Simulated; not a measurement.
La IX, 49 electrons, occupied as [Kr] 4d10 5s2 5p1 (the NIST ground configuration).

Method: scalar-relativistic Kohn-Sham, PBE, spin-polarised, spherical densities, finite nucleus; open shells are filled with parallel spins first (spin-orbit coupling, left out, can overturn this in heavy ions); Fermi nuclear charge, rms radius 4.855 fm; computed with a radial shooting solver on a logarithmic mesh with Libxc functionals.

Energy parts (eV):
part                      energy
total                 -230684.48
kinetic                244016.43
electron-nucleus      -553095.88
Hartree                 83830.19
exchange-correlation    -5435.22

Orbitals (lengths in bohr, moments of r in powers of bohr):
\begin{tabular}{lrrrrr}
orbital & occ. & eigenvalue (eV) & <r^2> & <1/r> & <r^4> \\ \hline
1s up & 1 & -38856.48 & 0.0008538 & 62.01 & 1.918e-06 \\
1s down & 1 & -38856.39 & 0.0008538 & 62.01 & 1.918e-06 \\
2s up & 1 & -6275.229 & 0.01362 & 14.28 & 0.0003185 \\
2s down & 1 & -6275.187 & 0.01362 & 14.28 & 0.0003185 \\
2p up & 3 & -5635.756 & 0.01084 & 13.55 & 0.0002325 \\
2p down & 3 & -5635.682 & 0.01084 & 13.55 & 0.0002325 \\
3s up & 1 & -1424.988 & 0.09286 & 5.173 & 0.01305 \\
3s down & 1 & -1424.914 & 0.09285 & 5.173 & 0.01305 \\
3p up & 3 & -1220.721 & 0.09287 & 4.903 & 0.01364 \\
3p down & 3 & -1220.637 & 0.09287 & 4.903 & 0.01364 \\
3d up & 5 & -927.2338 & 0.07960 & 4.649 & 0.01142 \\
3d down & 5 & -927.1534 & 0.07960 & 4.649 & 0.01142 \\
4s up & 1 & -369.8221 & 0.4794 & 2.158 & 0.3329 \\
4s down & 1 & -369.6398 & 0.4791 & 2.158 & 0.3323 \\
4p up & 3 & -303.1286 & 0.5398 & 1.994 & 0.4329 \\
4p down & 3 & -302.9288 & 0.5391 & 1.994 & 0.4312 \\
4d up & 5 & -206.3762 & 0.6617 & 1.744 & 0.6974 \\
4d down & 5 & -206.0983 & 0.6590 & 1.747 & 0.6900 \\
5s up & 1 & -131.4082 & 2.238 & 0.9426 & 6.942 \\
5s down & 1 & -129.9715 & 2.235 & 0.9452 & 6.937 \\
5p up & 1 & -111.3948 & 2.681 & 0.8546 & 10.03 \\
5p down & 0 & -109.9130 & 2.687 & 0.8548 & 10.09 \\
\end{tabular}

The highest occupied level is 5p up at -111.39 eV. The spin density at the nucleus is -1.885 e/bohr^3 (1s -0.468, 2s 0.121, 3s 0.087, 4s 0.076, 5s -1.702).

Time and hardware: the run behind this took 0.28 s on one thread (processor not recorded).
